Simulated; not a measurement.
Q: Valence configurations of the uranium ion U3+ (all share [Rn]). Calculated with a radial shooting solver on a logarithmic mesh with Libxc functionals: non-relativistic Kohn-Sham, PBE, spin-polarised, spherical densities, point nucleus; open shells are filled with parallel spins first (spin-orbit coupling, left out, can overturn this in heavy ions); relativity is left out, which matters for an element this heavy. Order these by energy: 6d1 7p2; 5f2 6d1; 5f2 7s1; 6d1 7s1 7p1; 5f1 7s2; 5f2.5 7p0.5; 5f1 6d1 7p1; 5f1 7p2; 5f2 7p1; 5f3.

A: From the lowest, in eV above it: 5f3 0.000; 5f2.5 7p0.5 8.964; 5f2 6d1 9.996; 5f2 7s1 15.236; 5f2 7p1 19.233; 5f1 6d1 7p1 32.819; 5f1 7s2 36.005; 5f1 7p2 43.850; 6d1 7s1 7p1 56.776; 6d1 7p2 61.290. NIST lists [Rn] 5f3 as the ground configuration; this level of theory agrees among the configurations tried. The energies are those of spherical high-spin densities, not of single terms. Relativity is left out, which favours d and f over s occupation in heavy atoms.

Run times: 10 timed runs behind this took 0.24 to 0.26 s of wall time each (median 0.25 s), on one thread (processor not recorded).
